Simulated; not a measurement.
Consider the formal exchange of groups at the Si–C bond: `[AlH2][CH2][SiH2][SeH]` + `CCCCN` → `CC[SiH2][SeH]` + `NCC[CH2][AlH2]`.

Calculated with an electronic-structure code (gas phase, PBE0-D4/def2-TZVP geometries, no zero-point term in ΔE). CCSD(T)/CBS is the MP2 limit (def2-TZVPP, def2-QZVPP) plus CCSD(T) − MP2 in def2-TZVPP, frozen cores. Functionals use def2-TZVPP. For Se outer-core shells are correlated without core-valence functions, which leaves a few kJ/mol of doubt a bond. Scalar relativity is left out up to krypton. Each species was taken in one conformer, which may not be the lowest. Close contacts that the SMILES don't draw, and that count in the energies: Se···Al 2.70 Å in `[AlH2][CH2][SiH2][SeH]`.

| level | ΔE (kJ/mol) | difference from CCSD(T)/CBS |
| --- | --- | --- |
| PBE-D4 | 66.2 | -3.6 |
| r2SCAN-D4 | 68.8 | -1.0 |
| PBE0-D4 | 69.4 | -0.4 |
| B2PLYP | 62.5 | -7.3 |
| PBE | 63.3 | -6.5 |
| CCSD/def2-TZVPP | 67.3 | -2.5 |
| CCSD(T)/def2-TZVPP | 69.4 | -0.4 |
| HF/def2-QZVPP | 54.5 | -15.3 |
| MP2/def2-QZVPP | 72.1 | 2.3 |
| HF/CBS(def2) | 54.4 | -15.4 |
| CCSD(T)/CBS | 69.8 | 0 |

Largest T1 diagnostic among the species: 0.010.

In def2-TZVPP, CCSD(T) changes the Hartree–Fock value by +14.1 kJ/mol (the triples alone add +2.0 kJ/mol) and MP2 changes it by +16.8 kJ/mol. The D4 term adds +4.7 kJ/mol with B3LYP and +2.3 kJ/mol with PBE0; it sums over pairs of atoms, weighted by their polarisabilities, and B3LYP, whose exchange is more repulsive, gets the larger term. From PBE to PBE0 (25 % exact exchange), in def2-TZVPP and without D4, ΔE moves by +3.8 kJ/mol.

B3LYP here is the variant with VWN-RPA as its local correlation; programs differ in this.

CCSD(T)/CBS has its own doubt, a few kJ/mol and more with outer-core shells, so smaller differences from it don't rank the levels.

Wall times of runs on species here (11 to 16 atoms): PBE-D4/def2-TZVPP single point (4 runs), 1.8 to 3.7 s each; PBE0-D4/def2-TZVPP single point (4 runs), 1.9 to 4.4 s each; r2SCAN-D4/def2-TZVPP single point (4 runs), 2.7 to 7 s each; PBE0-D4/def2-TZVP relaxation (4 runs), 16 to 39 s each; CCSD(T)/def2-TZVPP single point (4 runs), 1.9 to 18 min each; PBE0-D4/def2-TZVP vibrational analysis, 3.2 min. They ran on 4 threads of various AMD EPYC, Arm Neoverse and Intel Xeon processors (where recorded). Some hosts were shared with other jobs. The program was a development build.
